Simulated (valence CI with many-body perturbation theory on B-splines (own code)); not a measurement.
**Level structure of Rf⁹⁹⁺**

Computed by configuration interaction combined with many-body perturbation theory (CI+MBPT): three valence electrons over a frozen Dirac-Fock core [He], a basis of 9 s, 9 p, 8 d, 6 f, 3 g, 1 h functions for each j, with the one-electron correlation potential Σ1 (screened to all orders), the two-electron term Σ2, the three-electron term Σ3, Breit, model QED; selected single and double excitations, second order for the rest, scaled by the run's own slope (own B-spline code, finite nucleus).

The last digits are not significant, and no measured levels were compared; by estimate large intervals hold to a few tenths of a per cent, small ones and those within an open d or f shell to about a per cent.

Levels 1 to 43 of 43, with energies above the lowest level, (2s^2 2p1/2) J=1/2. "Leading %" is the weight of the configuration and term that name the level; weights of strongly mixed levels are sums over their largest components and can fall short, so below about 35 % the name and the second component can differ from the true leading terms, or belong to a minority configuration. In the jj column 3d3/2^4 stands for four electrons in 3d with j = 3/2. Lifetimes count E1, E2, E3, M1 and M2 decay at the calculated energies, and are blank where another channel may lead or the interval is too uncertain; long ones can be off by a factor of two.

```csv
No.,Configuration,Term,J,E (eV),Leading %,Lifetime,Leading jj
1,2s²2p,²P°,1/2,0,100,,2s^2 2p1/2 (100 %)
2,2s2p²,⁴P,1/2,498,46,16.9 ps,2s 2p1/2^2 (100 %)
3,2s²2p,²P°,3/2,7625,99,224 fs,2s^2 2p3/2 (99 %)
4,2s2p²,⁴P,3/2,7968,89,153 fs,2s 2p1/2 2p3/2 (100 %)
5,2s2p²,²D,5/2,8008,66,11.8 ps,2s 2p1/2 2p3/2 (100 %)
6,2s2p²,²D,3/2,8140,60,2.04 fs,2s 2p1/2 2p3/2 (100 %)
7,2s2p²,²P,1/2,8143,67,1.96 fs,2s 2p1/2 2p3/2 (100 %)
8,2p³,²P°,3/2,8643,50,2.73 fs,2p1/2^2 2p3/2 (99 %)
9,2s2p²,⁴P,5/2,15618,66,8.22 fs,2s 2p3/2^2 (100 %)
10,2s2p²,²S,1/2,15800,67,2.55 fs,2s 2p3/2^2 (100 %)
11,2s2p²,²P,3/2,15801,57,1.32 fs,2s 2p3/2^2 (100 %)
12,2p³,⁴S°,3/2,16179,56,1.34 fs,2p1/2 2p3/2^2 (100 %)
13,2p³,²D°,5/2,16195,100,1.37 fs,2p1/2 2p3/2^2 (100 %)
14,2p³,²P°,1/2,16298,100,1.30 fs,2p1/2 2p3/2^2 (100 %)
15,2p³,²P°,3/2,23892,50,892 as,2p3/2^3 (100 %)
16,2s²3s,²S,1/2,25002,98,557 as,2s^2 3s (98 %)
17,2s²3p,²P°,1/2,25154,97,13.4 fs,2s^2 3p1/2 (97 %)
18,2s2p3s,⁴P°,1/2,25325,86,611 as,2s 2p1/2 3s (99 %)
19,2s2p3s,⁴P°,3/2,25358,57,562 as,2s 2p1/2 3s (100 %)
20,2s2p3s,²P°,1/2,25423,96,654 as,2s 2p1/2 3s (99 %)
21,2s2p3p,⁴D,1/2,25450,72,976 as,2s 2p1/2 3p1/2 (100 %)
22,2s2p3p,⁴D,3/2,25481,38,382 as,2s 2p1/2 3p1/2 (100 %)
23,2s2p3p,⁴P,1/2,25580,44,629 as,2s 2p1/2 3p1/2 (99 %)
24,2p²3s,⁴P,1/2,25901,44,675 as,2p1/2^2 3s (98 %)
25,2p²3p,²P°,1/2,26012,48,251 as,2p1/2^2 3p1/2 (98 %)
26,2s²3p,²P°,3/2,27408,99,8.66 fs,2s^2 3p3/2 (99 %)
27,2s²3d,²D,3/2,27491,98,122 as,2s^2 3d3/2 (98 %)
28,2s2p3p,⁴P,3/2,27730,32,1.98 fs,2s 2p1/2 3p3/2 (100 %)
29,2s2p3p,²D,5/2,27765,43,9.48 fs,2s 2p1/2 3p3/2 (100 %)
30,2s2p3p,²D,3/2,27776,42,915 as,2s 2p1/2 3p3/2 (100 %)
31,2s2p3p,²P,1/2,27781,45,545 as,2s 2p1/2 3p3/2 (100 %)
32,2s2p3d,⁴F°,3/2,27799,66,430 as,2s 2p1/2 3d3/2 (100 %)
33,2s2p3d,²F°,5/2,27835,39,809 as,2s 2p1/2 3d3/2 (100 %)
34,2s2p3d,²P°,3/2,27856,30,108 as,2s 2p1/2 3d3/2 (100 %)
35,2s2p3d,⁴D°,1/2,27862,51,99.4 as,2s 2p1/2 3d3/2 (100 %)
36,2s²3d,²D,5/2,27996,98,154 as,2s^2 3d5/2 (98 %)
37,2p²3p,²P°,3/2,28283,35,704 as,2p1/2^2 3p3/2 (93 %)
38,2s2p3d,⁴P°,5/2,28309,32,153 as,2s 2p1/2 3d5/2 (100 %)
39,2s2p3d,²F°,7/2,28344,43,155 as,2s 2p1/2 3d5/2 (100 %)
40,2p²3d,²D,3/2,28351,44,760 as,2p1/2^2 3d3/2 (99 %)
41,2s2p3d,²F°,5/2,28360,43,153 as,2s 2p1/2 3d5/2 (100 %)
42,2s2p3d,²P°,3/2,28370,38,158 as,2s 2p1/2 3d5/2 (94 %)
43,2p²3d,²D,5/2,28863,38,154 as,2p1/2^2 3d5/2 (99 %)
```

The ionisation energy to 2s² ¹S0 of the next ion comes out as 43379 eV (NIST: 43400 ± 500 eV (theoretical)). All 43 levels together are meant to be complete up to 28892 eV.

Run time: the calculation behind this took 8.3 s of wall time on one thread of Arm Neoverse V2. The host was shared, so the time is rough.
